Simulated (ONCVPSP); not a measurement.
# Eu: ONCV pseudisation with PBEsol, scalar-relativistic reference atom.

```json
{
  "Element": "Eu (Z = 63)",
  "Generator": "ONCVPSP 4.0.1",
  "Type": "optimised norm-conserving Vanderbilt (ONCV)",
  "Functional": "PBEsol",
  "Relativity": "scalar-relativistic",
  "Frozen core": "[Kr] 4d10",
  "Valence charge": "17",
  "Reference configuration": "4f7 5s2 5p6 6s2",
  "Partial waves": "5s+6s: rc 2.40 bohr, ncon 4, nbas 7, qcut 6.5 1/bohr, 2 projectors; 5p: rc 2.55 bohr, ncon 4, nbas 7, qcut 5 1/bohr, 2 projectors, debl 3.2 Ha; d scattering state at 0.32 Ha: rc 1.95 bohr, ncon 4, nbas 7, qcut 5.5 1/bohr, 2 projectors, debl 1.6 Ha; 4f: rc 1.10 bohr, ncon 3, nbas 8, qcut 18.5 1/bohr, 2 projectors, debl 2.3 Ha",
  "Local potential": "polynomial inside 1.00 bohr (lpopt 4, dvloc0 0 Ha)",
  "Core correction": "Teter function fitted to the true core (icmod 2), fcfact 0.2"
}
```

Question: Is a potential produced?

Answer: No. ONCVPSP 4.0.1 stopped with "sratom123: lschfb convergence ERROR n,l,iter= 4 3 4": the all-electron bound-state solver failed for one shell.

Cost: the ONCVPSP run behind this lasted 0.06 s of wall time on one thread (processor not recorded).
